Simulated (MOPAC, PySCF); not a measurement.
Precursor series Zr NH2-OCH3. All species are isolated molecules in the gas phase. One relaxed conformer stands for each flexible species; it need not be the lowest.

Quantity: redistribution energy (mixed species minus the weighted end members), in eV. Semi-empirical values (MOPAC) are differences of heats of formation.

Level 1: TPSSh-D3(BJ)/def2-TZVP // PBE-D3(BJ)/def2-SVP (PySCF)
Level 2: B3LYP/LANL2DZ // PBE-D3(BJ)/def2-SVP (PySCF)
Level 3: PBE/6-31G* (LANL2DZ on Zr) // PBE-D3(BJ)/def2-SVP (PySCF)
Level 4: PM6 // PBE-D3(BJ)/def2-SVP (MOPAC)

```json
[
 {"species": "1 of 4 NH2 replaced by OCH3: [Zr(NH2)3(OCH3)]", "level 1": "-0.029", "level 2": "-0.039", "level 3": "-0.054", "level 4": "-0.025"},
 {"species": "2 of 4 NH2 replaced by OCH3: [Zr(NH2)2(OCH3)2]", "level 1": "-0.011", "level 2": "-0.013", "level 3": "-0.044", "level 4": "0.069"},
 {"species": "3 of 4 NH2 replaced by OCH3: [Zr(NH2)(OCH3)3]", "level 1": "0.003", "level 2": "0.013", "level 3": "-0.026", "level 4": "0.111"}
]
```
